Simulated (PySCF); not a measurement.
ZnCl2(NCMe)2, C4H6Cl2N2Zn (singlet state).
Geometry (PBE0-D3(BJ)/def2-SVP, Å), atoms numbered from 1 in this order:
```xyz
15
C4H6Cl2N2Zn angstrom
Zn     1.1115    0.0679    1.1483
Cl     0.5609   -0.0616    3.2502
Cl     2.9319    0.3868   -0.0148
N     -0.1010    1.6086    0.2695
C     -0.3495    2.6725   -0.0970
C     -0.6311    4.0099   -0.5719
H      0.2123    4.6698   -0.3216
H     -1.5445    4.3966   -0.0987
H     -0.7634    3.9982   -1.6631
N      0.2212   -1.6554    0.2491
C     -0.0440   -2.7361   -0.0490
C     -0.3522   -4.0951   -0.4396
H      0.3938   -4.7786   -0.0093
H     -0.3291   -4.1834   -1.5350
H     -1.3495   -4.3763   -0.0731
```

Level of theory: TDDFT B3LYP/def2-SVPD, vertical, gas phase, core orbitals frozen in the response (PySCF 2.14.0, density-fitted response routines). Note that the optimisation stopped short of convergence; the values belong to its last geometry.

Frontier orbitals with the atoms that hold most of them (Löwdin shares over 4%, at most four atoms; ? is withheld):

```csv
orbital,ε (eV),atoms
LUMO+2,-0.67,"N4 20%, C5 18%, N10 16%, C11 15%"
LUMO+1,-0.71,"N10 22%, C11 20%, N4 15%, C5 14%"
LUMO,-0.84,?
HOMO,?,?
HOMO-1,-6.91,"Cl3 50%, Cl2 47%"
HOMO-2,-6.98,"Cl2 46%, Cl3 46%, Zn1 5%"
HOMO-3,-7.10,"Cl2 48%, Cl3 45%, Zn1 4%"
```

Give the leading atoms of the HOMO.

Cl3 (bonded to Zn) 50%; Cl2 (bonded to Zn) 48%.

Which atoms hold the LUMO, and with what shares?

N10 (bonded to C and Zn) 24%; C11 (bonded to C and N) 22%; N4 (bonded to C and Zn) 12%; C5 (bonded to C and N) 11%. By element: nitrogen 36%, carbon 34% or more.

What is the HOMO energy, and the HOMO–LUMO gap?

ε(HOMO) = -6.84 eV; the gap is 6.00 eV (0.2206 hartree).

How does S1 compare with the orbital gap of 6.00 eV?

S1 is at 5.27 eV (f = 0.0032), 0.73 eV below the gap, made of HOMO→LUMO (96%). 

Give energy, strength and leading configuration of S1, S2, S3, S4 and S6, and follow the Löwdin shares of the leading atoms from the occupied to the empty orbital.

- S1 (5.27 eV, f 0.0032), HOMO→LUMO (96%): Cl3 50% → at most 12%, Cl2 48% → at most 12%, N10 at most 3% → 24%, C11 at most 3% → 22%; the Löwdin share of zinc is at most 3% in HOMO and at most 12% in LUMO
- S2 (5.32 eV, f 0.0004), HOMO-1→LUMO (97%): Cl3 50% → at most 12%, Cl2 47% → at most 12%, N10 at most 4% → 24%, C11 at most 4% → 22%; the Löwdin share of zinc is at most 4% in HOMO-1 and at most 12% in LUMO
- S3 (5.39 eV, f 0.0085), HOMO-2→LUMO (75%): Cl2 46% → at most 12%, Cl3 46% → at most 12%, N10 at most 4% → 24%, C11 at most 4% → 22%; the Löwdin share of zinc is 5% in HOMO-2 and at most 12% in LUMO
- S4 (5.41 eV, f 0.0005), HOMO→LUMO+1 (75%): Cl3 50% → at most 14%, Cl2 48% → at most 14%, N10 at most 3% → 22%, C11 at most 3% → 20%; the Löwdin share of zinc is at most 3% in HOMO and at most 14% in LUMO+1
- S6 (5.47 eV, f 0.014), HOMO-1→LUMO+1 (93%): Cl3 50% → at most 14%, Cl2 47% → at most 14%, N10 at most 4% → 22%, C11 at most 4% → 20%; the Löwdin share of zinc is at most 4% in HOMO-1 and at most 14% in LUMO+1

Löwdin shares depend on the basis, the more so with diffuse functions.

Run time: the TDDFT B3LYP/def2-SVPD run behind this (15 atoms in its input) took 94 s (wall time) on one thread of Arm Neoverse V1, with a peak memory of 1.2 GiB. The host was shared, so the time is rough.
